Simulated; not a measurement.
The gradient vanishes at this geometry of [SiH5]−.

```xyz
6

Si    -0.0253     0.0000    -0.0336
H      0.8852     0.0000     1.1750
H      0.6600     1.0956    -0.9446
H     -1.0900     1.0956     0.3739
H     -1.0900    -1.0956     0.3739
H      0.6600    -1.0956    -0.9446
```
Charge -1, spin multiplicity 1.

Question: A frequency calculation with PBE0-D3(BJ)/def2-TZVPD, restricted as run follows. What does it show?

Answer: First-order saddle, 386i cm⁻¹. Modes (cm⁻¹): 386i, 882, 882, 933, 1076, 1076, 1297, 1388, 1686, 1686, 1859, 2068. The lowest imaginary mode moves mainly H4, H5, H6, H3. Stepping along it and relaxing lowers the energy by 9.37 kJ/mol: the bonds are kept, in a shape that is trigonal bipyramidal (that point against this one: H–Si 1.53/1.62 against 1.51/1.58 Å; sorted bond angles differing by up to 37°), and the point group is then D3h (minimum). The finite-difference Hessian keeps the D3 coordination weights fixed.
